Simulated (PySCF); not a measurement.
## The 45-electron isoelectronic series, spin-free X2C

Calculated with PySCF 2.14 from differences of total energies of unrestricted determinants, without spin-orbit coupling. Each ion has its own even-tempered basis scaled to its charge (22s16p11d5f4g for the first); frozen: nothing. Ionisation energies in eV.

| ion | configuration | UHF | NIST (with spin-orbit, Breit and QED) |
| --- | --- | --- | --- |
| Te⁷⁺ | [Kr] 4d9 (2D) | 143.92 | 143 ± 2.1 (t) |
| Ba¹¹⁺ | [Kr] 4d9 (2D) | 267.93 | 267.1 ± 2.5 (t) |
| Hf²⁷⁺ | [Kr] 4d9 (2D) | 1052.4 | 1047 ± 4 (t) |
| Os³¹⁺ | [Kr] 4d9 (2D) | 1319.0 | 1311 ± 4 (t) |
| Pt³³⁺ | [Kr] 4d9 (2D) | 1462.8 | 1454 ± 5 (t) |
| Tl³⁶⁺ | [Kr] 4d9 (2D) | 1691.6 | 1681 ± 5 (t) |
| Pb³⁷⁺ | [Kr] 4d9 (2D) | 1771.4 | 1760 ± 4 (t) |
| Po³⁹⁺ | [Kr] 4d9 (2D) | 1936.3 | 1923 ± 4 (t) |
| Rn⁴¹⁺ | [Kr] 4d9 (2D) | 2108.4 | 2094 ± 4 (t) |

**Question.** Interpolate the row of At⁴⁰⁺.

**Answer.** configuration [Kr] 4d9 (2D); UHF 2021.5; NIST (with spin-orbit, Breit and QED) 2007 ± 4 (t).

Each ion has its own basis, so a series isn't perfectly smooth.

NIST values marked (s) are semi-empirical, (t) theoretical. Open shells are high-spin determinants of the terms that Hund's rules give.

Spin-orbit coupling of the open shells is absent from the calculated values and included in NIST's; it grows fast with Z.
